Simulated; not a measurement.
The mean radii <r> (bohr) of the occupied orbitals of an atom or ion are listed with their occupations. All-electron calculation, Dirac Kohn-Sham, exchange-only PBE, spin-unpolarised, spherical densities, finite nucleus; Fermi nuclear charge, rms radius of each element as measured or else 0.836 A^(1/3) + 0.57 fm. Program: a radial shooting solver on a logarithmic mesh with Libxc functionals.

| orbital | occ. | <r> |
|---|---|---|
| 1s1/2 | 2 | 0.01181 |
| 2s1/2 | 2 | 0.04866 |
| 2p1/2 | 2 | 0.03877 |
| 2p3/2 | 4 | 0.05031 |
| 3s1/2 | 2 | 0.1274 |
| 3p1/2 | 2 | 0.1188 |
| 3p3/2 | 4 | 0.1394 |
| 3d3/2 | 4 | 0.1196 |
| 3d5/2 | 6 | 0.1254 |
| 4s1/2 | 2 | 0.2744 |
| 4p1/2 | 2 | 0.2711 |
| 4p3/2 | 4 | 0.3101 |
| 4d3/2 | 4 | 0.3034 |
| 4d5/2 | 6 | 0.3145 |
| 4f5/2 | 6 | 0.2964 |
| 4f7/2 | 8 | 0.3017 |
| 5s1/2 | 2 | 0.5535 |
| 5p1/2 | 2 | 0.5681 |
| 5p3/2 | 4 | 0.6452 |
| 5d3/2 | 4 | 0.6934 |
| 5d5/2 | 6 | 0.7170 |
| 6s1/2 | 2 | 1.092 |
| 6p1/2 | 2 | 1.154 |
| 5f5/2 | 6 | 0.8487 |

Name the element and its charge. Open shells, if any, fill j = l - 1/2 first.

Answer. Z = 101, mendelevium, charge +13: Md13+ in [Hg] 5f6 6p2. The 1s radius gives Z: for a bare nucleus <r> = (2 gamma + 1)/(2Z) with gamma = sqrt(1 - (Z/c)^2), 0.01164 bohr for Z = 101, and screening makes it slightly larger (0.01181 here). The occupations add up to 88, and the charge is Z minus that.

Run time: the run behind this took 0.24 s of wall time on one thread (processor not recorded).
